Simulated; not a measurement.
Two members of one family (Si20H30 nanocrystal and its variants), computed with an electronic-structure code in the gas phase; def2 core potentials for In, no spin–orbit coupling. HOMO and LUMO are taken over both spins. Binding counts from free atoms in the multiplicity of their measured ground term, without zero-point energy. Sets without diffuse functions give affinities that are too small. The spins of the ions were chosen, not always searched. A dash marks a value that wasn't run or was left out as unsound. The structures are stationary points that may keep the symmetry of their start.

First: Si20H29, one cap removed (doublet, charge 0, PBE-D4/def2-SVP geometry; reduced ion singlet).

Cartesian coordinates in Å:
```
Si -2.183 1.549 1.185
Si -2.024 2.500 -2.607
Si 1.669 1.919 1.353
Si 1.642 2.847 -2.448
Si -3.866 -1.011 -1.227
Si -0.018 -1.336 2.604
Si -1.796 -3.773 0.131
Si 0.061 -0.517 -1.143
Si 3.985 -0.278 -0.907
Si 2.382 -3.375 0.285
Si -2.444 3.262 -0.416
Si -4.067 0.186 0.802
Si -0.120 0.409 1.015
Si -0.046 1.224 -2.734
Si 1.730 3.660 -0.235
Si 3.788 0.914 1.118
Si -1.745 -1.995 -1.394
Si -1.704 -2.964 2.350
Si 1.962 -2.611 2.476
Si 2.120 -1.662 -1.313
H -2.290 2.153 2.566
H -3.215 1.731 -3.112
H -1.836 3.699 -3.504
H 1.561 2.520 2.735
H 1.310 3.996 -3.370
H 2.992 2.317 -2.843
H -4.163 -0.100 -2.385
H -4.883 -2.126 -1.234
H -0.122 -0.737 3.988
H -3.103 -4.500 -0.064
H -0.676 -4.750 -0.098
H 4.214 0.687 -2.038
H 5.193 -1.179 -0.821
H 1.501 -4.556 -0.015
H 3.816 -3.839 0.206
H -3.877 3.729 -0.337
H -1.561 4.442 -0.116
H -5.275 1.091 0.736
H -4.284 -0.790 1.925
H 0.071 0.636 -4.122
H 0.617 4.647 -0.016
H 3.037 4.389 -0.046
H 4.811 2.024 1.120
H 4.099 0.003 2.272
H -3.056 -2.426 2.730
H -1.380 -4.102 3.291
H 1.777 -3.810 3.375
H 3.153 -1.841 2.978
H 2.243 -2.257 -2.696
```

```
               level  HOMO (eV)  LUMO (eV)  gap (eV)  vertical EA (eV)  binding per atom (eV)
     PBE-D4/def2-SVP      -5.03      -3.99      1.05              2.42                   3.22
  r2SCAN-D4/def2-SVP      -5.39      -3.78      1.61                 –                   3.23
r2SCAN-D4/def2-mTZVP      -5.37      -3.75      1.62                 –                   3.17
    PBE0-D4/def2-SVP      -6.00      -3.29      2.71              2.40                   3.21
```

Second: InSi19H30, In on an inner site (doublet, charge 0, PBE-D4/def2-SVP geometry; reduced ion singlet).

```xyz
50

Si   -1.031   -2.774   -0.392
Si   -4.154   -0.456   -1.046
Si   -0.277   -0.631    2.892
Si   -3.493    1.491    2.006
Si   -0.800   -0.644   -3.834
Si    2.533   -1.636    0.453
Si    2.906    0.054   -3.118
In   -0.409    1.036   -0.600
Si    0.464    3.268    2.137
Si    3.662    2.154    0.415
Si   -3.363   -2.505   -0.183
Si   -0.732   -2.738   -2.741
Si    0.259   -1.104    0.651
Si   -2.941    1.421   -0.289
Si   -2.575   -0.272    3.282
Si    0.661    1.425    3.600
Si    0.738    0.947   -2.997
Si    3.275   -1.850   -1.773
Si    3.934    0.014    1.373
Si    1.449    2.848    0.028
H    -0.672   -4.171    0.064
H    -4.127   -0.553   -2.550
H    -5.599   -0.308   -0.630
H     0.210   -1.685    3.861
H    -4.995    1.424    2.150
H    -3.040    2.785    2.631
H    -2.184   -0.057   -3.757
H    -0.484   -0.886   -5.295
H     2.856   -2.938    1.153
H     3.135   -0.338   -4.560
H     3.916    1.116   -2.777
H    -0.976    3.664    1.953
H     1.189    4.438    2.770
H     4.458    2.234   -0.861
H     4.245    3.173    1.370
H    -3.992   -3.615   -0.992
H    -3.812   -2.674    1.244
H    -1.865   -3.537   -3.343
H     0.550   -3.414   -3.150
H    -3.519    2.654   -0.948
H    -3.369   -1.534    3.080
H    -2.702    0.116    4.737
H    -0.056    1.825    4.869
H     2.123    1.295    3.941
H     0.640    2.234   -3.780
H     2.658   -3.044   -2.448
H     4.769   -2.068   -1.739
H     5.368   -0.389    1.119
H     3.749    0.119    2.864
H     1.420    4.087   -0.836
```

**Question.** What does the change do? Estimate second minus first.

**Answer.** 
```tsv
level	Δ HOMO (eV)	Δ LUMO (eV)	Δ gap (eV)	Δ vertical EA (eV)	Δ binding per atom (eV)
PBE-D4/def2-SVP	-0.40	-0.97	-0.57	0.97	-0.08
r2SCAN-D4/def2-SVP	-0.35	-1.17	-0.82	–	-0.08
r2SCAN-D4/def2-mTZVP	-0.36	-1.19	-0.83	–	-0.07
PBE0-D4/def2-SVP	-0.39	-1.19	-0.80	1.14	-0.08
```

Wall times with 49 to 50 atoms in the input: PBE-D4/def2-SVP single point (5 runs), 3.7 to 12 s each; PBE0-D4/def2-SVP single point (5 runs), 4.3 to 12 s each; r2SCAN-D4/def2-mTZVP single point (2 runs), 7 to 9.5 s each; r2SCAN-D4/def2-SVP single point (2 runs), 9 to 16 s each; PBE-D4/def2-SVP relaxation (2 runs), 23 s to 2.8 min each. They ran on one NVIDIA H100 GPU, with 2 threads of AMD EPYC 7R13. Launch command of the longest: `dft run in.yaml --threads 2 --pin off --events-out ev --progress --plain --max-ram 32768MiB --backend cuda --devices 0, --max-vram 18GiB`. Each time covers all that its run computed. The hosts and some GPUs were shared with other jobs. The program was a development build.
